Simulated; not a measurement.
The numbers below are computed, except where a source is named.
Correlation energies from several functionals, in hartree. Species: Cr [Ar] 3d5 4s1; He [He]; Og [Rn] 5f14 6d10 7s2 7p6. Level of theory: non-relativistic Kohn-Sham, exchange-only LDA, spin-polarised, spherical densities, point nucleus (a radial shooting solver on a logarithmic mesh with Libxc functionals). Every spin shell is full or empty, so the densities are truly spherical. Functionals are evaluated on that one density, not self-consistently.

functional        Cr         He       Og
PW92         -1.9337   -0.11055  -12.883
PZ           -1.9238   -0.11039  -12.904
Wigner       -1.1068  -0.095166  -6.4039
Chachiyo     -1.8972   -0.10753  -12.758
PBE         -0.98016  -0.040776  -7.8537
LYP          -1.0059  -0.043400  -6.5797
P86          -1.1137  -0.042864  -8.7804
AM05         -1.7719  -0.096127  -12.232
TPSS        -0.98002  -0.042074  -7.8480
revTPSS     -0.99888  -0.045208  -7.9026
r2SCAN      -0.99920  -0.037539  -7.9113
B95          -1.1509  -0.041166  -9.8514
Tao-Mo      -0.92077  -0.028407  -7.7174

Timing: 3 timed runs behind this needed 0.04 to 0.24 s of wall time each, on one thread (processor not recorded).
